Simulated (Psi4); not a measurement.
The Psi4 input:
```
memory 2 GB

molecule mol {
0 3
Ge   -0.000000   -0.000000   -1.581567
Te    0.000000    0.000000    0.973272
}

set {
  basis 3-21g
  reference uks
  scf_type pk
}

energy('x3lyp')
print_variables()
```

Predict the nuclear repulsion energy from Psi4 1.11 with X3LYP/3-21G.

344.6600 Eh

Estimate the <S^2> that X3LYP/3-21G returns for this input.

2.001

Predict the dipole moment from X3LYP/3-21G.

0.31 D

What is the computed total energy (X3LYP/3-21G)?

-8652.5591 Eh

These values belong to the state on which the SCF converged, which isn't shown to be the lowest.
